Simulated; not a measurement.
Results of a calculation; reference values are marked as such.
Mo18+, 24 electrons, occupied as [Ar] 3d6.

Code: a radial shooting solver on a logarithmic mesh with Libxc functionals. Model: Dirac Kohn-Sham, PBE, spin-unpolarised, spherical densities, finite nucleus; open shells fill j = l - 1/2 first; Fermi nuclear charge, rms radius 4.4091 fm.

Energy parts (hartree):
total: -3889.27573
kinetic: 4039.29806
electron-nucleus: -8888.93323
Hartree: 1065.22807
exchange-correlation: -104.86863

Orbitals (lengths in bohr, moments of r in powers of bohr; r(90%) holds 90 % of the orbital's charge):
orbital  occ.  eigenvalue (hartree)      <r^4>  r(90%)  <1/r>  small-component weight
1s1/2       2             -749.3825  7.208e-06  0.0630  43.55                2.35e-02
2s1/2       2             -123.8305   0.001311   0.237  9.941                4.84e-03
2p1/2       2             -115.6938  0.0008691   0.213  9.910                4.84e-03
2p3/2       4             -111.7591  0.0009715   0.219  9.438                4.68e-03
3s1/2       2             -36.17107    0.05464   0.599  3.580                1.43e-03
3p1/2       2             -33.11192    0.05323   0.597  3.498                1.39e-03
3p3/2       4             -32.37312    0.05766   0.609  3.386                1.35e-03
3d3/2       4             -27.16435    0.04752   0.583  3.241                1.25e-03
3d5/2       2             -27.01355    0.04866   0.586  3.212                1.24e-03
4s1/2       0             -16.32174     0.9218    1.20  1.675                5.60e-04
4p1/2       0             -15.16771      1.008    1.23  1.622                5.36e-04
4p3/2       0             -14.95291      1.065    1.25  1.589                5.27e-04

The highest occupied level is 3d5/2 at -735.08 eV. For comparison, the ionisation energy in NIST's Atomic Spectra Database is 758 eV (theoretical). In exact Kohn-Sham theory the highest level is minus the ionisation energy, but local and semilocal functionals leave it too shallow, through self-interaction and a potential that decays too fast; potentials with the right tail come closer. The density falls to 0.001 e/bohr^3 at r = 1.23 bohr.

Beside tabulated values, note that spin-unpolarised runs miss the spin-polarisation part of the exchange energy of open shells.

Timing: the run behind this took 0.09 s of wall time on one thread (processor not recorded).
